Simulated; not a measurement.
Reactions of Cl2GeH4OSi, SMILES `Cl[SiH2][O][GeH2][Cl]`.

Calculated with an electronic-structure code (gas phase, PBE0-D4/def2-TZVP geometries, no zero-point term in ΔE). CBS: MP2 limit from def2 TZ/QZ plus the TZ coupled-cluster correction, frozen cores. This one scheme is used for every species, atoms too. Functionals use def2-TZVPP. Open shells (•) are unrestricted, without spin–orbit coupling. Spin–orbit coupling would lower the free atoms: a little for Cl, O, Si; clearly for Ge. Elements past krypton have def2 core potentials. Bonds to Br, Ge, Sn are less sure, by a few kJ/mol each and by 10 to 20 or more in all where they break to atoms, as the def2 sets lack core-valence functions. Scalar relativity is left out up to krypton. One conformer a species, not always the lowest.

```csv
reaction,CCSD(T)/CBS(def2) (eV)
`Cl[SiH2][O][GeH2][Cl]` → 2 Cl• + Ge• + 4 H• + O• + Si•,?
`Cl[SiH2][O][GeH2][Cl]` + `CC[SiH2]Br` → `[Cl][GeH2][SiH2]Br` + `CCO[SiH2]Cl`,1.21
`Cl[SiH2][O][GeH2][Cl]` + `BC[SiH2]O` → `B[CH2][GeH2][Cl]` + `O[SiH2]O[SiH2]Cl`,-0.77
`Cl[SiH2][O][GeH2][Cl]` + H₂ → `Cl[SiH2][O][GeH3]` + HCl,0.64
`Cl[SiH2][O][GeH2][Cl]` + H–F → `F[SiH2][O][GeH2][Cl]` + HCl,-0.43
`Cl[SiH2][O][GeH2][Cl]` + `C[CH2][SnH3]` → `C[CH2][GeH2][Cl]` + `Cl[SiH2][O][SnH3]`,?
```

Q: Fill in the missing values. (An estimate is asked.)

A: Computed: `Cl[SiH2][O][GeH2][Cl]` → 2 Cl• + Ge• + 4 H• + O• + Si•: +29.93 eV; `Cl[SiH2][O][GeH2][Cl]` + `C[CH2][SnH3]` → `C[CH2][GeH2][Cl]` + `Cl[SiH2][O][SnH3]`: -0.13 eV.

Largest T1 diagnostic: 0.012, for `Cl[SiH2][O][SnH3]`.

Wall times of runs on species here (2 to 12 atoms): PBE0-D4/def2-TZVPP single point (15 runs), 0.05 to 7.5 s each; PBE0-D4/def2-TZVP vibrational analysis (13 runs), 0.15 s to 11 min each. They ran on 2 to 4 threads of various AMD EPYC, Arm Neoverse and Intel Xeon processors (where recorded). Some hosts were shared, so the times are rough. The program was a development build.
